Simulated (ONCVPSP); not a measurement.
## U: excitation energies, all-electron against ONCV

uranium, optimised norm-conserving Vanderbilt (ONCV), made with ONCVPSP 4.0.1 (LDA (Perdew-Zunger), scalar-relativistic). Core [Xe] 4f14 5d10, reference 5f3 6s2 6p6 6d1 7s2. Waves: 6s+7s: rc 2.60 bohr, ncon 5, nbas 8, qcut 5 1/bohr, 2 projectors; 6p: rc 2.55 bohr, ncon 3, nbas 7, qcut 6 1/bohr, 2 projectors, debl 0.6 Ha; 6d: rc 4.00 bohr, ncon 4, nbas 8, qcut 3.2 1/bohr, 2 projectors, debl 0.8 Ha; 5f: rc 2.05 bohr, ncon 5, nbas 9, qcut 9.8 1/bohr, 2 projectors, debl 1.4 Ha. Local part: polynomial inside 1.35 bohr (lpopt 5, dvloc0 0 Ha). Core correction: Teter function, fcfact 3.5, rcfact 1.3.

In the p channel the program set the typed energies aside and used -0.859, 0.250 Ha.

Energies are relative to the spin-unpolarised reference configuration 5f3 6s2 6p6 6d1 7s2; without spin polarisation the order of configurations can differ from experiment. Not all tests gave a result: 1 of 4 tests not solved or not reliable.

```tsv
valence configuration	charge	ΔE all-electron (eV)	error AE − PS (meV)
5f3 6s2 6p6 6d1 7s1	+1	6.931	-4.6
5f3 6s2 6p6 6d1 7s0	+2	19.277	-15
5f3 6s2 6p6 6d1 7s0 7p1	+1	11.052	-8.8
```

Note: ghosts flagged at negative energy: s at -92.0 eV; GHOST(+) flagged for d at 12.2 eV, p at 32.7 eV. A true bound ghost makes a file unfit for plane-wave use.

The ONCVPSP run behind this needed 4.4 s of wall time on one thread (processor not recorded).
